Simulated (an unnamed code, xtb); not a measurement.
One start relaxed at several levels (xtb for GFN2-xTB, else the unnamed code in def2-TZVP; correlated levels with the program's default frozen cores; the unnamed code runs unrestricted): PH4, start shape: square pyramidal with the centre at the apex.

```xyz
5

P      0.1465     0.3105     0.3268
H     -0.1037     0.8571    -0.9397
H     -1.2432     0.1413     0.2511
H      0.0304    -1.0124     0.7763
H      1.1699    -0.2965    -0.4145
```
Charge 0, spin multiplicity 2.

The start has about C4v symmetry, which a relaxation tends to keep; saddle points are then followed down their imaginary modes, and whether a run stops on one can hang on numerical noise. Bonds are judged by distance (1.2 times the sum of covalent radii, 1.32 for bridging hydrogen, 1.5 where pieces are held stiffly; atoms across a flat four-ring of two O, N, S or halogen bridges, and doubly bridged s-block atoms, are not joined).

The multiplicity alone is fixed; the levels may sit in different spatial states.

| level | first stationary point | lowering from it (kcal/mol) | final structure | point group | P–H bonds (Å) | lowest mode (cm⁻¹) | rough cost (core-s, shared machine) |
|---|---|---|---|---|---|---|---|
| GFN2-xTB | first-order saddle, 953i cm⁻¹ | 20.2 | same bonds, four-coordinate with largest angles of 178° and 98° | C2v | 1.383 to 1.493 | 860 | - |
| HF | saddle of order 3, 1241i, 493i, 490i cm⁻¹ | 36.4 | same bonds, four-coordinate with largest angles of 168° and 102° | C2v | 1.396 to 1.506 | 897 | 7 |
| CAM-B3LYP | first-order saddle, 1036i cm⁻¹ | 27.5 | same bonds, four-coordinate with largest angles of 171° and 100° | C2v | 1.404 to 1.516 | 825 | 20 |
| MP2 | first-order saddle, 1106i cm⁻¹ | 29.0 | same bonds, four-coordinate with largest angles of 170° and 100° | C2v | 1.402 to 1.506 | 864 | 20 |
| CCSD(T) | first-order saddle, 1086i cm⁻¹ | 28.2 | same bonds, four-coordinate with largest angles of 171° and 100° | C2v | ? | ? | 100 |

**Question.** Estimate the withheld CCSD(T) entries.

**Answer.** 
- CCSD(T), P–H bonds (Å): 1.407 to 1.518
- CCSD(T), lowest mode (cm⁻¹): 839

GFN2-xTB: This xTB method has no spin polarisation; the multiplicity only sets the occupations.
HF: Another start of this set ends 1.74 kcal/mol lower at this level (H3P + H, closest contact H···H 4.67 Å; Cs).
HF: At the end point <S²> = 0.78.
CAM-B3LYP: At the end point <S²> = 0.76.
MP2, CCSD(T): At the end point <S²> of the reference = 0.78.
